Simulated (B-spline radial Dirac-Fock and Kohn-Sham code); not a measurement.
**The Zn-like isoelectronic sequence (30 electrons), Z = 93 to 110**

Level of theory: Dirac-Fock energy differences between relaxed states, corrected for Breit and QED terms; a radial finite-basis atomic code. Binding energies in eV, tabulated ground configurations ([Ar] 3d10 4s2 throughout). The model has no electron correlation.

| ion | 2s | 2p3/2 | 3s | outermost level | NIST ionisation energy |
| --- | --- | --- | --- | --- | --- |
| Np⁶³⁺ | 26380.8 | 21553.9 | 9467.3 | 4658.3 (4s) | 4658 ± 19 |
| Pu⁶⁴⁺ | 27170.3 | 22108.7 | 9763.0 | 4806.6 (4s) | 4807 ± 24 |
| Am⁶⁵⁺ | 27979.4 | 22670.9 | 10065.4 | 4958.2 (4s) | 4960 ± 30 |
| Cm⁶⁶⁺ | 28808.6 | 23240.6 | 10374.6 | 5112.9 (4s) | 5110 ± 40 |
| Bk⁶⁷⁺ | 29656.4 | 23817.7 | 10690.4 | 5270.7 (4s) | 5270 ± 40 |
| Cf⁶⁸⁺ | ? | ? | ? | ? | ? |
| Es⁶⁹⁺ | 31412.2 | 24994.3 | 11342.7 | 5595.9 (4s) | 5600 ± 50 |
| Fm⁷⁰⁺ | 32321.5 | 25593.9 | 11679.5 | 5763.5 (4s) | 5760 ± 60 |
| Md⁷¹⁺ | 33253.3 | 26201.0 | 12024.0 | 5934.6 (4s) | 5930 ± 60 |
| No⁷²⁺ | 34207.9 | 26815.5 | 12376.0 | 6109.1 (4s) | 6110 ± 70 |
| Lr⁷³⁺ | 35184.9 | 27437.7 | 12735.8 | 6287.2 (4s) | 6290 ± 90 |
| Rf⁷⁴⁺ | 36187.2 | 28067.3 | 13103.8 | 6468.9 (4s) | 6470 ± 90 |
| Db⁷⁵⁺ | 37214.6 | 28704.6 | 13480.2 | 6654.5 (4s) | 6650 ± 100 |
| Sg⁷⁶⁺ | 38268.1 | 29349.4 | 13865.1 | 6843.9 (4s) | 6840 ± 110 |
| Bh⁷⁷⁺ | 39348.5 | 30001.8 | 14258.9 | 7037.2 (4s) | 7040 ± 120 |
| Hs⁷⁸⁺ | 40457.5 | 30661.7 | 14662.0 | 7234.6 (4s) | 7230 ± 120 |
| Mt⁷⁹⁺ | 41593.0 | 31329.4 | 15073.8 | 7435.9 (4s) | 7430 ± 140 |
| Ds⁸⁰⁺ | 42759.1 | 32004.7 | 15495.5 | 7641.6 (4s) | 7640 ± 150 |

Question: Fill in the row of Cf⁶⁸⁺.

Answer: 2s 30523.8, 2p3/2 24402.3, 3s 11012.9, outermost 5431.7 (4s), NIST 5430 ± 50 eV.

NIST's values are for the lowest levels; a dash marks a value that is missing or belongs to another shell. Their kind here: theoretical. 

Values without a named source are computed, but for edge energies of neutral atoms, which are taken from tables.
